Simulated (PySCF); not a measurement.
# Two-component Hartree-Fock for Cm⁷⁸⁺ (curium, charge +78)

Start: [Ar]. Calculated with PySCF 2.14 in an even-tempered Gaussian basis (17 s from 11 bohr⁻², ratio 2.6; 15 p from 14 bohr⁻², ratio 2.6; 5 d from 15 bohr⁻², ratio 2.8; 3 f from 220 bohr⁻², ratio 2.8): generalised Hartree-Fock with the X2C-1e Hamiltonian and a Gaussian nucleus; spin-orbit coupling (SO) screened by Boettger's factors.

| spinor shell | electrons | ε, screened SO (eV) | weight of nominal j (screened SO) | rms radius, screened SO (bohr) |
| --- | --- | --- | --- | --- |
| 1s1/2 | 2 | -136006.3 | 1.000 | 0.0143 |
| 2s1/2 | 2 | -31498.7 | 1.000 | 0.0574 |
| 2p1/2 | 2 | -30689.2 | 1.000 | 0.0479 |
| 2p3/2 | 4 | -25879.2 | 1.000 | 0.0576 |
| 3s1/2 | 2 | -12374.9 | 1.000 | 0.140 |
| 3p1/2 | 2 | -12044.6 | 1.000 | 0.132 |
| 3p3/2 | 4 | -10761.1 | 1.000 | 0.149 |

```json
{"quantity": "E (hartree)", "screened SO": "-23628.86547"}
{"quantity": "M_J", "screened SO": "0"}
{"quantity": "⟨J²⟩", "screened SO": "0.000"}
{"quantity": "⟨L²⟩", "screened SO": "0.192"}
{"quantity": "⟨S²⟩", "screened SO": "0.192"}
```

Breit and QED terms are absent; they matter most for the inner s and p1/2 levels.

Densities and radii are taken from the X2C orbitals without a picture-change correction, which distorts them close to the nucleus.
